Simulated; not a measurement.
Reaction (ligand exchange at a B–S bond): `COB(S)O[SiH3]` + NH₃ → `COB(N)O[SiH3]` + H₂S

Computed with an electronic-structure code on PBE0-D4/def2-TZVP structures; ΔE is electronic, products minus reactants. CCSD(T)/CBS adds triple-zeta CCSD(T) − MP2 to the extrapolated MP2 energy (def2 sets, frozen cores). This one scheme is used for every species. Functionals use def2-TZVPP. One conformer a species, not always the lowest.

`COB(S)O[SiH3]`:

Z-matrix (Å, degrees):
```
C
O 1 1.415
H 1 1.092 2 108.6
H 1 1.091 2 111.8 3 -120.8
H 1 1.092 2 108.8 3 118.3
B 2 1.352 1 122.4 3 123.8
O 6 1.361 2 121.7 1 0.0
S 6 1.829 2 118.3 1 179.9
Si 7 1.649 6 136.5 2 -175.8
H 8 1.341 6 94.7 2 1.5
H 9 1.485 7 110.5 6 -29.8
H 9 1.484 7 109.3 6 91.2
H 9 1.482 7 107.1 6 -149.9
```

NH₃:

Cartesian coordinates in Å:
```
N -0.277 -0.020 0.049
H -0.080 0.173 -0.926
H 0.147 0.723 0.590
H 0.210 -0.876 0.287
```

`COB(N)O[SiH3]`:

```xyz
14

C     0.759   -1.594   -1.583
O    -0.072   -0.460   -1.673
B    -0.335    0.296   -0.566
N    -1.179    1.415   -0.713
O     0.227   -0.055    0.642
Si    0.171    0.479    2.186
H     0.838   -2.025   -2.582
H     0.342   -2.345   -0.905
H     1.760   -1.331   -1.230
H    -1.572    1.658   -1.603
H    -1.413    2.039    0.036
H    -0.538    1.788    2.275
H    -0.546   -0.510    3.029
H     1.557    0.646    2.687
```

H₂S:

```xyz
3

S    -0.222    0.558    0.150
H     1.012    0.039    0.077
H    -0.789   -0.597   -0.227
```

```csv
level,ΔE (kJ/mol)
r2SCAN-D4,-30.1
ωB97M-V,-34.6
PBE,-26.7
HF/def2-TZVPP,-47.8
MP2/def2-TZVPP,-28.1
CCSD/def2-TZVPP,-36.1
MP2/CBS(def2),-27.0
CCSD/CBS(def2),-35.0
```

Problem. What does CCSD(T)/CBS give? (An estimate is asked.)

Solution. The calculation gave: -30.9 kJ/mol. The listed levels differ from it by 0.8, -3.7, 4.2, -16.9, 2.8, -5.2, 3.9, -4.1 kJ/mol.

Largest T1 diagnostic among the species: 0.012.

The D4 term adds +3.8 kJ/mol with B3LYP and +2.0 kJ/mol with PBE0; it sums over pairs of atoms, weighted by their polarisabilities, and B3LYP, whose exchange is more repulsive, gets the larger term. In def2-TZVPP, CCSD(T) changes the Hartree–Fock value by +15.7 kJ/mol (the triples alone add +4.1 kJ/mol) and MP2 changes it by +19.6 kJ/mol.

B3LYP here is the variant with VWN-RPA as its local correlation; programs differ in this.

CCSD(T)/CBS has its own doubt, a few kJ/mol and more with outer-core shells, so smaller differences from it don't rank the levels.

Wall times of runs on species here (3 to 14 atoms): B97M-V/def2-TZVPP single point (2 runs), 0.55 to 1.2 s each on 2 threads; r2SCAN-D4/def2-TZVPP single point (4 runs), 0.45 to 4.1 s each on 2 threads, plus one NVIDIA H100 GPU for 2 of the runs; wB97M-V/def2-TZVPP single point (4 runs), 0.7 to 8 s each on 2 threads, plus one NVIDIA H100 GPU for 2 of the runs; PBE0-D4/def2-TZVP relaxation (4 runs), 0.6 to 85 s each on 2 threads, plus one NVIDIA H100 GPU for 2 of the runs. The processor was AMD EPYC 7R13 (where recorded). Some hosts and some GPUs were shared with other jobs. The program was a development build.
